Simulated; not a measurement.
Results of a calculation; reference values are marked as such.
All-electron atom: the holmium ion Ho4+ in [Xe] 4f9.

Code: a radial shooting solver on a logarithmic mesh with Libxc functionals. Model: non-relativistic Kohn-Sham, LDA (Slater exchange, Perdew-Wang correlation), spin-unpolarised, spherical densities, point nucleus; relativity is left out, which matters for an element this heavy.

Energy parts (hartree):
part                       energy
total                 -12058.1378
kinetic                12053.3468
electron-nucleus      -28549.2227
Hartree                 4687.7040
exchange-correlation    -249.9659

Orbitals (lengths in bohr, moments of r in powers of bohr; r(max) is where P^2 peaks; r(90%) holds 90 % of the orbital's charge):
| orbital | occ. | eigenvalue (hartree) | r(90%) | <r^2> | r(max) |
|---|---|---|---|---|---|
| 1s | 2 | -1904.094 | 0.0402 | 0.0006854 | 0.01502 |
| 2s | 2 | -307.8324 | 0.147 | 0.01084 | 0.08213 |
| 2p | 6 | -293.7839 | 0.132 | 0.008044 | 0.06384 |
| 3s | 2 | -69.93891 | 0.360 | 0.06950 | 0.2278 |
| 3p | 6 | -63.58693 | 0.353 | 0.06477 | 0.2153 |
| 3d | 10 | -51.70986 | 0.325 | 0.05125 | 0.1710 |
| 4s | 2 | -15.07005 | 0.795 | 0.3465 | 0.5167 |
| 4p | 6 | -12.53314 | 0.821 | 0.3633 | 0.5201 |
| 4d | 10 | -7.96799 | 0.889 | 0.4071 | 0.5226 |
| 4f | 9 | -2.25865 | 1.20 | 0.6469 | 0.5035 |
| 5s | 2 | -3.26685 | 1.87 | 1.916 | 1.188 |
| 5p | 6 | -2.53744 | 2.08 | 2.324 | 1.282 |
| 5d | 0 | -1.43756 | 2.75 | 3.924 | 1.597 |
| 6s | 0 | -1.15108 | 4.02 | 9.064 | 2.695 |

The highest occupied level is 4f at -61.461 eV. Virial ratio -V/T = 2.00040. Summed over all electrons, <r^2> = 31.65 bohr^2, which gives a Langevin (diamagnetic) susceptibility term of -25.1 x 10^-6 cm^3/mol. The density falls to 0.001 e/bohr^3 at r = 3.04 bohr. The electron density at the nucleus is 2.141e+05 e/bohr^3.

Time and hardware: the run behind this needed 0.12 s (wall time) on one thread (processor not recorded).
